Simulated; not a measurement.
`S[SiH2]CCl` + `CCF` → `FCCCCl` + `[SiH3]S`  (formal exchange of groups at a C–Si bond)

Program: an electronic-structure code. Geometries: PBE0-D4/def2-TZVP. ΔE: electronic, gas phase. CCSD(T)/CBS is the MP2 limit (def2-TZVPP, def2-QZVPP) plus CCSD(T) − MP2 in def2-TZVPP, frozen cores. One conformer a species, not always the lowest.

| species | CCSD(T)/def2-TZVPP energy (Eh) |
| --- | --- |
| `S[SiH2]CCl` | -1187.58397 |
| `CCF` | -178.81012 |
| `FCCCCl` | -677.17897 |
| `[SiH3]S` | -689.20524 |

(1) Work out ΔE.

Largest T1 diagnostic among the species: 0.011.

Results:

(1) ΔE = (-677.17897) + (-689.20524) − (-1187.58397) − (-178.81012) = 0.00988 Eh = +6.2 kcal/mol. CCSD(T)/CBS gives +6.8 kcal/mol.

Wall-clock times of runs on species here: CCSD(T)/def2-TZVPP single point (4 runs), 8 s to 2.4 min each. They ran on 2 to 4 threads of Arm Neoverse V2 or Intel Xeon Platinum 8488C (where recorded). Some shared hosts; development build.
